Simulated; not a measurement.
Consider the formal exchange of groups at the Si–Al bond: `[NH2][Al]([SiH3])[CH2][SiH3]` + `C1=NC1` → `[SiH3]C1C=N1` + `[NH2][AlH][CH2][SiH3]`.

Program: an electronic-structure code. Geometries: PBE0-D4/def2-TZVP. ΔE: electronic, gas phase. CCSD(T)/CBS adds triple-zeta CCSD(T) − MP2 to the extrapolated MP2 energy (def2 sets, frozen cores). Functionals use def2-TZVPP. One conformer a species, not always the lowest.

| level | ΔE (kJ/mol) | difference from CCSD(T)/CBS |
| --- | --- | --- |
| r2SCAN-D4 | 22.7 | 4.2 |
| ωB97X-V | 20.0 | 1.5 |
| r2SCAN | 22.4 | 3.9 |
| HF/def2-TZVPP | 14.5 | -4.0 |
| SCS-MP2/def2-TZVPP | 11.3 | -7.2 |
| CCSD(T)/def2-TZVPP | 20.5 | 2.0 |
| MP2/def2-QZVPP | 10.3 | -8.2 |
| HF/CBS(def2) | 13.3 | -5.2 |
| MP2/CBS(def2) | 9.8 | -8.7 |
| CCSD/CBS(def2) | 18.6 | 0.1 |
| CCSD(T)/CBS | 18.5 | 0 |

Largest T1 diagnostic among the species: 0.012.

CCSD(T)/CBS has its own doubt, a few kJ/mol and more with outer-core shells, so smaller differences from it don't rank the levels.

Wall times of runs on species here: PBE0-D4/def2-TZVP vibrational analysis (3 runs), 30 s to 2.4 min each. They ran on 2 to 4 threads of various AMD EPYC and Arm Neoverse processors. Shared hosts; development build.
